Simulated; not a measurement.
Reactions of `C[AsH]C[SiH3]`.

Isolated molecules relaxed with PBE0-D4/def2-TZVP; ΔE leaves out vibrations. CBS: MP2 limit from def2 TZ/QZ plus the TZ coupled-cluster correction, frozen cores. This one scheme is used for every species. Functionals use def2-TZVPP. Triplets are unrestricted, without spin–orbit coupling. For As, Ge outer-core shells are correlated without core-valence functions, which leaves a few kJ/mol of doubt a bond. Scalar relativity is left out up to krypton. One conformer a species, not always the lowest.

```
                                                                    reaction  CCSD(T)/CBS(def2) (kcal/mol)
                         `C[AsH]C[SiH3]` + SiH₄ → `C[AsH][SiH3]` + `C[SiH3]`                             ?
                               `C[AsH]C[SiH3]` + CH₄ → `C[AsH]C` + `C[SiH3]`                           2.1
                                      `C[AsH]C[SiH3]` → `C[AsH]C` + `[SiH2]`                             ?
`C[AsH]C[SiH3]` + `[OH][GeH]([F])[F]` → `[F][GeH]([F])[O][SiH3]` + `C[AsH]C`                         -23.1
                        `C[AsH]C[SiH3]` → `C[AsH][SiH3]` + `[CH2]` (triplet)                         101.4
   `C[AsH]C[SiH3]` + `N[SiH2][SiH2]Cl` → `[SiH3]N[SiH2][SiH2]Cl` + `C[AsH]C`                         -12.6
```

Problem. Fill in the missing values. (An estimate is asked.)

Solution. Computed: `C[AsH]C[SiH3]` + SiH₄ → `C[AsH][SiH3]` + `C[SiH3]`: -12.3 kcal/mol; `C[AsH]C[SiH3]` → `C[AsH]C` + `[SiH2]`: +56.6 kcal/mol.

Largest T1 diagnostic: 0.014, for `[SiH2]`.

Wall times of runs on species here (3 to 13 atoms): PBE0-D4/def2-TZVPP single point (12 runs), 0.25 to 10 s each; PBE0-D4/def2-TZVP vibrational analysis (11 runs), 0.9 s to 4 min each. They ran on 2 to 4 threads of various AMD EPYC, Arm Neoverse and Intel Xeon processors (where recorded). Some hosts were shared, and the program was a development build.
